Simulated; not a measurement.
`C=[C]([SiH3])[InH][Cl]` + H₂ → `C=[C]([SiH3])[InH2]` + HCl at 600 K and 1 bar (hydrogenolysis of the In–Cl bond).

Isolated molecules relaxed with PBE0-D4/def2-TZVP; ΔE leaves out vibrations. CCSD(T)/CBS adds triple-zeta CCSD(T) − MP2 to the extrapolated MP2 energy (def2 sets, frozen cores). This one scheme is used for every species. def2 core potentials past Kr. For In outer-core shells are correlated without core-valence functions, which leaves a few kJ/mol of doubt a bond. Each species was taken in one conformer, which may not be the lowest.

```
                 species  CCSD(T)/CBS energy (Eh)  H − E (kJ/mol)  S (J/(mol·K))
`C=[C]([SiH3])[InH][Cl]`              -1018.39870           240.6          506.0
                      H₂                 -1.17544            43.9          150.8
   `C=[C]([SiH3])[InH2]`               -559.14593           246.4          466.3
                     HCl               -460.38127            35.4          207.2
```

H − E and S are ideal-gas, rigid-rotor, harmonic terms from PBE0-D4/def2-TZVP, for one conformer and one mirror image of each species. For small species the MP2-based limit differs from directly extrapolated CCSD(T) by up to some mEh (0.8 for H₂); such offsets cancel only in part. 1 Eh = 2625.50 kJ/mol, R = 8.31446 J/(mol·K).

Q: By hand: ΔE, ΔH, ΔS and ΔG.

A: ΔE = (-559.14593) + (-460.38127) − (-1018.39870) − (-1.17544) = 0.04694 Eh = 123.2 kJ/mol. Δ(H − E) = 246.4 + 35.4 − 240.6 − 43.9 = -2.7, so ΔH = 120.5 kJ/mol. ΔS = 466.3 + 207.2 − 506.0 − 150.8 = 16.7 J/(mol·K). ΔG = 120.5 − 600 × (16.7)/1000 = 110.5 kJ/mol.

Q: By hand: the equilibrium constant, and the temperature at which ΔG would vanish if ΔH and ΔS stayed fixed.

A: log₁₀ K = −ΔG/(RT ln 10) = -9.6. ΔG = 0 at ΔH/ΔS = 7216 K, far beyond where these terms or the molecules hold.

ΔH outweighs TΔS. A doubt of 5 kJ/mol in ΔE shifts log₁₀ K by 0.4 here. Other conformers and mirror images would add mixing entropy, several J/(mol·K) or more a flexible species. Modes under 60 cm⁻¹, often nearly free rotors, make the harmonic entropy too high. These are equilibria of isolated gas molecules and say nothing of rates. Largest T1 diagnostic: 0.014 (customary marks: 0.02 for closed shells, 0.045 for open ones).

Wall-clock times of runs on species here (2 to 11 atoms): PBE0-D4/def2-TZVP relaxation (4 runs), 0.15 to 34 s each; PBE0-D4/def2-TZVP vibrational analysis (4 runs), 0.15 s to 2.3 min each. They ran on 2 to 4 threads of AMD EPYC 9R45 or Arm Neoverse V2 (where recorded). Some hosts were shared, so the times are rough. The program was a development build.
